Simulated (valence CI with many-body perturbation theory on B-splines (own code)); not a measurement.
Forbidden lines of Mc LXXV

Level of theory: configuration interaction combined with many-body perturbation theory (CI+MBPT): five valence electrons over a frozen Dirac-Fock core [Kr], radial functions for each j: 7 s, 7 p, 8 d, 6 f, 4 g, 1 h, with the one-electron correlation potential Σ1 (screened to all orders), the two-electron term Σ2, the three-electron term Σ3, Breit, model QED; selected single and double excitations, second order for the rest (own B-spline code, finite nucleus).

The last digits are not significant, and no measured levels were compared; by estimate large intervals hold to a few tenths of a per cent, small ones and those within an open d or f shell to about a per cent. The list stops below the first excitations out of the core. Only levels of the ground parity were solved; by the run's estimate the other parity begins above the list, which can be wrong where configurations are misplaced. The start configuration was taken from a lighter ion of the sequence.

Lines 1 to 13 of 13 in falling wavelength, among levels below 2142000 cm⁻¹, chosen from the decays that carry over 1 % of a level's rate. Wavelengths and rates use the calculated energies. Electric multipoles are in the length gauge, E1 and E2 with the static RPA response of the core. Weak lines are less certain than strong ones. Lines between different terms over intervals too small for the method are left out, as are lines whose strength nearly cancels. The highest levels of a list are the least certain. Branching is blank where the lifetime is uncertain.

Levels are named by their leading jj configuration (3d3/2^4 stands for four electrons in 3d with j = 3/2), which in mixed levels can hold well under half, so a name can repeat and another be missing. Letters in brackets count levels of one name in rising energy.

```
λ vac (Å)                        Upper                        Lower  Type   A (s⁻¹)  Branch %
     8956     (4d3/2^3 4d5/2^2) J=11/2  (4d3/2^3 4d5/2^2) J=7/2 [a]    E2  8.19e-08          
     1121      (4d3/2^3 4d5/2^2) J=1/2  (4d3/2^3 4d5/2^2) J=3/2 [a]    M1  1.00e+04       4.4
    757.2  (4d3/2^3 4d5/2^2) J=5/2 [b]  (4d3/2^3 4d5/2^2) J=5/2 [a]    M1  1.10e+04       1.5
    73.28  (4d3/2^3 4d5/2^2) J=5/2 [a]        (4d3/2^4 4d5/2) J=5/2    M1  6.95e+07     100.0
    70.03  (4d3/2^3 4d5/2^2) J=7/2 [a]        (4d3/2^4 4d5/2) J=5/2    M1  2.93e+07      99.7
    69.42  (4d3/2^3 4d5/2^2) J=3/2 [a]        (4d3/2^4 4d5/2) J=5/2    M1  5.84e+07     100.0
    67.94      (4d3/2^3 4d5/2^2) J=9/2        (4d3/2^4 4d5/2) J=5/2    E2  7.62e+04      98.9
    66.82  (4d3/2^3 4d5/2^2) J=5/2 [b]        (4d3/2^4 4d5/2) J=5/2    M1  4.82e+05      64.3
    66.82  (4d3/2^3 4d5/2^2) J=5/2 [b]        (4d3/2^4 4d5/2) J=5/2    E2  2.56e+05      34.1
    65.86  (4d3/2^3 4d5/2^2) J=7/2 [b]        (4d3/2^4 4d5/2) J=5/2    M1  1.16e+06      99.5
    65.38      (4d3/2^3 4d5/2^2) J=1/2        (4d3/2^4 4d5/2) J=5/2    E2  2.20e+05      95.6
    61.16  (4d3/2^3 4d5/2^2) J=3/2 [b]        (4d3/2^4 4d5/2) J=5/2    M1  2.68e+06      94.6
    61.16  (4d3/2^3 4d5/2^2) J=3/2 [b]        (4d3/2^4 4d5/2) J=5/2    E2  1.33e+05       4.7
```

The calculation behind this took 1.9 min of wall time on one thread of Arm Neoverse V2. The host was shared with other jobs.
